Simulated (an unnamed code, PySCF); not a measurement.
Molecule: SiH2Cl2, net charge 0, triplet state. 
Structure (B3LYP-D3(BJ)/def2-TZVP (unnamed code) minimum search):
```xyz
5

Si    -0.1177    -0.2326    -0.4209
Cl     2.2099     0.0807     0.4149
Cl    -2.1459     0.0429     0.0105
H      0.4561     0.9397     0.4803
H      0.1031     0.2154    -1.8177
```
Charge 0, spin multiplicity 3.

Total electronic energies in hartree. Frozen core in correlated methods unless marked; unrestricted references for open shells; no spin-orbit coupling. Non-relativistic. CBS marks a two-point X^-3 extrapolation of the correlation energy; Hartree-Fock from the larger set. [CCSD(T)-MP2]/basis is that difference in the basis named.

```
level                                                                 program  energy (Eh)
-------------------------------------------------------------  --------------  -----------
HF/cc-pV(T+d)Z                                                        unnamed  -1209.10024
B3LYP-D4/def2-TZVPD                                           unnamed + dftd4  -1211.13217
TPSSh-D4/def2-TZVPD                                             PySCF + dftd4  -1211.13249
HSE06-D4/def2-TZVPD                                           unnamed + dftd4   (withheld)
wB97M-V/def2-TZVPD                                                    unnamed  -1210.99107
SCS-MP2/STO-3G                                                        unnamed   (withheld)
SCS-MP2/cc-pV(D+d)Z                                                   unnamed   (withheld)
SCS-MP2/cc-pVTZ                                                       unnamed  -1209.57317
RI-MP2/CBS(cc-pV(T+d)Z,cc-pV(Q+d)Z)+[CCSD(T)-MP2]/cc-pV(T+d)Z         unnamed   -1209.7493
```

Question: Fill in the missing entries.

Answer: 
- HSE06-D4/def2-TZVPD, energy (Eh): -1210.62918
- SCS-MP2/STO-3G, energy (Eh): -1195.89297
- SCS-MP2/cc-pV(D+d)Z, energy (Eh): -1209.40476
